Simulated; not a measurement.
Program: an electronic-structure code. Geometries: PBE0-D4/def2-TZVP. ΔE: electronic, gas phase. CCSD(T)/CBS adds triple-zeta CCSD(T) − MP2 to the extrapolated MP2 energy (def2 sets, frozen cores). DFT in def2-TZVPP. B3LYP here is the variant with VWN-RPA as its local correlation; programs differ in this. For As outer-core shells are correlated without core-valence functions, which leaves a few kJ/mol of doubt a bond. Scalar relativity is left out up to krypton. Each species was taken in one conformer, which may not be the lowest.

Reaction (formal exchange of groups at the Si–As bond): `CN[SiH2][AsH2]` + `COC=O` → `CN[SiH2]C=O` + `CO[AsH2]`

```csv
level,ΔE (kJ/mol),difference from CCSD(T)/CBS
r2SCAN-D4,133.6,14.3
B3LYP-D4,116.7,-2.6
ωB97X-V,120.5,1.2
ωB97M-V,119.1,-0.2
PBE,129.9,10.6
CCSD(T)/def2-TZVPP,119.3,0.0
HF/def2-QZVPP,113.6,-5.7
MP2/def2-QZVPP,124.0,4.7
MP2/CBS(def2),124.9,5.6
CCSD/CBS(def2),117.6,-1.7
CCSD(T)/CBS,119.3,0
```

Largest T1 diagnostic among the species: 0.015.

From PBE to PBE0 (25 % exact exchange), in def2-TZVPP and without D4, ΔE moves by +4.4 kJ/mol. In def2-TZVPP, CCSD(T) changes the Hartree–Fock value by +3.1 kJ/mol (the triples alone add +1.7 kJ/mol) and MP2 changes it by +8.7 kJ/mol.

CCSD(T)/CBS has its own doubt, a few kJ/mol and more with outer-core shells, so smaller differences from it don't rank the levels.

Wall times of runs on species here (8 to 12 atoms): PBE0-D4/def2-TZVPP single point (4 runs), 1.7 to 4 s each; CCSD(T)/def2-TZVPP single point (4 runs), 41 s to 4.3 min each. They ran on 2 to 4 threads of Arm Neoverse V1 or Arm Neoverse V2 (where recorded). Some hosts were shared, so the times are rough. The program was a development build.
